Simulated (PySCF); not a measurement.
Spectra and structures to be paired. Method: PySCF, TDDFT B3LYP/def2-SVPD, vertical, gas phase, core orbitals frozen in the response. Geometries: PBE0-D3(BJ)/def2-SVP; one conformer of each isolated species. Triplets are in the Tamm–Dancoff approximation. Atoms past krypton carry core potentials; spin–orbit coupling is left out.

A. 1,2,4-tricyanobenzene, `N#Cc1ccc(C#N)c(C#N)c1`
B. `[O+]#[C-]->[Rh]([SiH3])(<-[C-]#[O+])(<-[C-]#[O+])<-[C-]#[O+]` (Rh(SiH3)(CO)4)
C. `[NH2][Y]([NH2])[NH2]` (Y(NH2)3)

Lowest singlet levels (six at most, fewer where fewer were computed) with oscillator strengths:

1. 273 nm (f 0.001); 270 nm (f 0.000); 262 nm (f 0.000); 255 nm (f 0.001 summed over 2 states); 253 nm (f 0.000); 247 nm (f 0.006 summed over 2 states); T1 4.15 eV
2. 330 nm (f 0.097); 315 nm (f 0.000 summed over 2 states); 226 nm (f 0.072); 225 nm (f 0.000 summed over 2 states); 216 nm (f 0.000 summed over 2 states); 213 nm (f 0.000) [of 10 roots; the last level is left out, as the window may have cut its degenerate partner]; T1 3.58 eV
3. 275 nm (f 0.019); 258 nm (f 0.294); 224 nm (f 0.000); 221 nm (f 0.532); 220 nm (f 0.000); 216 nm (f 0.000); T1 3.23 eV

Question: Match each spectrum to its molecule.

Answer: 1 = B, 2 = C, 3 = A.
- A: S1 at 4.51 eV, HOMO-1→LUMO (63%), HOMO→LUMO+1 (36%); Löwdin shares by element: HOMO carbon 27% or more, nitrogen 24% or more (atoms not listed hold the other 49%); LUMO carbon 52% or more (atoms not listed hold the other 48%); HOMO -8.57 and LUMO -3.59 eV; point group Cs, 3 of its 6 listed states under f = 0.0005.
- B: S1 at 4.55 eV, HOMO→LUMO (93%); for S1 the Löwdin share of rhodium is 53% in HOMO and 27% in LUMO; HOMO -7.40 and LUMO -1.50 eV.
- C: S1 at 3.76 eV, HOMO→LUMO (99%); for S1 the Löwdin share of yttrium is 11% in HOMO and 87% in LUMO (ligand-to-metal charge transfer by this measure); HOMO -6.16 and LUMO -1.49 eV; point group D3h, 7 of its 9 listed states under f = 0.0005.
A and B have S1 within 0.04 eV of each other; their strongest listed levels stand at 5.61 eV (f 0.532) and 5.02 eV (f 0.006).

Cost: 3 timed runs behind this (TDDFT B3LYP/def2-SVPD; inputs of 10 to 15 atoms) took 42 s to 6.3 min of wall time each, on 1 to 2 threads of Arm Neoverse V1 or Intel Xeon Platinum 8488C (where recorded). Some hosts were shared with other jobs, which can slow a run.
